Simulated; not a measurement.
`OCC[SiH3]`. The species carries charge 0 and has multiplicity 1.

```csv
atom,x (Å),y (Å),z (Å)
O1,1.129,-0.031,-2.044
C2,0.821,-0.346,-0.699
C3,-0.409,0.433,-0.297
Si4,-0.958,0.137,1.473
H5,1.910,-0.526,-2.303
H6,1.661,-0.087,-0.039
H7,0.635,-1.424,-0.587
H8,-1.237,0.176,-0.967
H9,-0.220,1.503,-0.429
H10,0.113,0.528,2.430
H11,-2.174,0.939,1.768
H12,-1.272,-1.302,1.695
```

What are the harmonic wavenumbers in cm⁻¹ at PBE0-D4/def2-TZVP (finite differences of forces, unscaled)? (Estimate.)

The calculation gave: 100, 132, 185, 270, 382, 523, 601, 766, 768, 928, 946, 951, 970, 1033, 1079, 1195, 1214, 1272, 1317, 1434, 1462, 1517, 2215, 2216, 2228, 2989, 3018, 3052, 3101, 3867.

Is this a minimum?

Yes, all 30 modes are real.

Give the ideal-gas thermochemistry at 298.15 K and 1 bar (rigid rotor, harmonic oscillator; point group Cs, symmetry number 1).

Zero-point energy 249.6 kJ/mol; H(298) − E = 269.1 kJ/mol; entropy 326.2 J/(mol·K), of which translation 162.9, rotation 106.4, vibration 56.9; G(298) − E = 171.8 kJ/mol.

Rotational constants (cm⁻¹)?

0.7589, 0.07671, 0.07335.

Wall-clock times of runs on this molecule (12 atoms): PBE0-D4/def2-TZVP relaxation, 12 s; PBE0-D4/def2-TZVP vibrational analysis, 92 s. They ran on 4 threads of Arm Neoverse V2. The hosts were shared, so the times are rough. The program was a development build.
